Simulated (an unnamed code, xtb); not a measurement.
Ranking isomers of C5H5BN2

10 gas-phase structures of C5H5BN2, from a drawn sample of its isomers (lower ones may exist). Each was relaxed with GFN2-xTB:

A. `Bc1cccn1C#N`, a singlet
B. `Bc1ccn(C#N)c1`, a singlet
C. `Bc1[nH]ccc1C#N`, a singlet
D. `Bc1c[nH]c(C#N)c1`, a singlet
E. `Bc1cc(C#N)c[nH]1`, a singlet
F. `Bc1c[nH]cc1C#N`, a singlet
G. `Bc1ccc(C#N)[nH]1`, a singlet
H. `Bc1cc[nH]c1C#N`, a singlet
I. `Bn1cccc1C#N`, a singlet
J. `Bn1ccc(C#N)c1`, a singlet

**Question.** Estimate their order in r2SCAN-D4/def2-SVP energy at these geometries, lowest first.

**Answer.** Calculated order at r2SCAN-D4/def2-SVP: J (0.0), I (0.4), C (10.3), E (10.3), G (11.7), F (14.1), D (14.8), H (15.5), A (28.0), B (32.8) kcal/mol. Less than 1 kcal/mol parts J and I; C and E; F and D; D and H, so the order within those pairs means little.

Energies above the lowest of each column, in kcal/mol; the last columns are at PBE-D3(BJ)/def2-SVP geometries and were run for some of them only (a dash: not run or not comparable):

```
structure  GFN2-xTB  HF/STO-3G  r2SCAN-D4/def2-SVP  PBE-D3(BJ)/def2-SVP  CCSD(T)/def2-SVP + ΔMP2/def2-TZVPP
        J       0.0        0.0                 0.0                  0.0                                 0.0
        I       0.2        2.0                 0.4                  0.4                                 1.4
        C      18.2       22.6                10.3                 10.0                                14.2
        E      18.6       21.7                10.3                  9.9                                14.0
        G      19.1       24.7                11.7                 11.2                                16.1
        F      22.1       24.9                14.1                 13.9                                16.8
        D      22.5       26.0                14.8                    –                                   –
        H      22.5       27.6                15.5                    –                                   –
        A      16.6       36.4                28.0                    –                                   –
        B      20.3       39.3                32.8                    –                                   –
```

Every level run on J puts it lowest or level with the lowest. CCSD(T)/def2-SVP + ΔMP2/def2-TZVPP orders those it was run on as J (0.0), I (1.4), E (14.0), C (14.2), G (16.1), F (16.8) kcal/mol. Less than 1 kcal/mol parts E and C; G and F, so the order within those pairs means little. Flexible structures stand in one conformer each, not always the lowest. Frequencies (GFN2-xTB) were run for C, E, F, G, I, J alone. ΔMP2 is the change of the MP2 energy from the smaller to the larger basis.

Over these structures GFN2-xTB departs from r2SCAN-D4/def2-SVP by 6.6 kcal/mol on average once a common shift is removed. The r2SCAN-D4/def2-SVP energy: about 1.9 s on a shared host (unnamed code).

Hardware for the timed runs behind this: 2 threads of Intel Xeon 6975P-C (Granite Rapids). The machines were shared with other jobs. The unnamed code was a development build.
